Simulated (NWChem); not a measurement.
System: BH2SClF2; SMILES of its parts FB(Cl)F.S

Here is an NWChem input.

```
start job
memory heap 200 mb stack 900 mb global 1100 mb
geometry units angstroms noautosym nocenter noautoz
  B      0.612816     0.636911    -0.012046
  F      1.295414     0.415930    -1.113971
  F      1.172714     0.369606     1.151188
  Cl    -0.865468     1.583835    -0.066558
  S     -0.619172    -1.939832    -0.075321
  H      0.467173    -2.601843     0.376697
  H     -1.128324    -1.809197     1.167901
end
basis spherical
  B library 6-31+g*
  F library 6-31+g*
  Cl library 6-31+g*
  S library 6-31+g*
  H library 6-31+g*
end
dft
  xc pbe0
  iterations 150
end
property
  response 1 0.0
end
task dft property
```

Geometry: optimised at PBE0/def2-SVP.

Static field.

Question: Predict the main results of this run. (PBE0/6-31+G* (spherical d).) Quantities: isotropic polarisability (bohr³); anisotropy (bohr³).

Answer: 
```yaml
isotropic polarisability (bohr³): 45.1
anisotropy (bohr³): 11.8
```
